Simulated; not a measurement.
Reactions of `FC[S][AlH][F]`.

Isolated molecules relaxed with PBE0-D4/def2-TZVP; ΔE leaves out vibrations. CCSD(T)/CBS is the MP2 limit (def2-TZVPP, def2-QZVPP) plus CCSD(T) − MP2 in def2-TZVPP, frozen cores. This one scheme is used for every species. DFT in def2-TZVPP. Each species was taken in one conformer, which may not be the lowest. Close contacts that the SMILES don't draw, and that count in the energies: Al···F 1.96 Å in `FC[S][AlH][F]`.

```json
{"reaction": "`FC[S][AlH][F]` + `CB[SiH3]` → `C[BH][AlH][F]` + `FCS[SiH3]`", "CCSD(T)/CBS(def2) (kcal/mol)": "22.0"}
{"reaction": "`FC[S][AlH][F]` + H–F → difluoromethane + `[F][AlH][SH]`", "CCSD(T)/CBS(def2) (kcal/mol)": "5.9"}
{"reaction": "`FC[S][AlH][F]` + H₂ → `[F][AlH2]` + `FCS`", "CCSD(T)/CBS(def2) (kcal/mol)": "27.0"}
{"reaction": "`FC[S][AlH][F]` + H–F → `[F][AlH][F]` + `FCS`", "CCSD(T)/CBS(def2) (kcal/mol)": "?"}
{"reaction": "`FC[S][AlH][F]` + `[CH3][AlH][C](=N)O` → `N=[C](O)[AlH][F]` + `[CH3][AlH][S]CF`", "CCSD(T)/CBS(def2) (kcal/mol)": "?"}
{"reaction": "`FC[S][AlH][F]` + `CC(O)F` → `CC(F)OCF` + `[F][AlH][SH]`", "CCSD(T)/CBS(def2) (kcal/mol)": "2.2"}
{"reaction": "`FC[S][AlH][F]` + CH₃NH₂ → `C[NH][AlH][F]` + `FCS`", "CCSD(T)/CBS(def2) (kcal/mol)": "8.1"}
```

Question: Fill in the missing values. (An estimate is asked.)

Answer: Computed: `FC[S][AlH][F]` + H–F → `[F][AlH][F]` + `FCS`: -13.6 kcal/mol; `FC[S][AlH][F]` + `[CH3][AlH][C](=N)O` → `N=[C](O)[AlH][F]` + `[CH3][AlH][S]CF`: +6.6 kcal/mol.

Largest T1 diagnostic: 0.015, for `N=[C](O)[AlH][F]`.

Wall times of runs on species here (2 to 12 atoms): PBE0-D4/def2-TZVPP single point (18 runs), 0.05 to 10 s each; MP2/def2-QZVPP single point (12 runs), 4.9 to 53 s each; PBE0-D4/def2-TZVP relaxation (18 runs), 0.15 to 64 s each; PBE0-D4/def2-TZVP vibrational analysis (16 runs), 0.15 s to 3.9 min each. They ran on 2 to 4 threads of various AMD EPYC, Arm Neoverse and Intel Xeon processors (where recorded). Some hosts were shared, and the program was a development build.
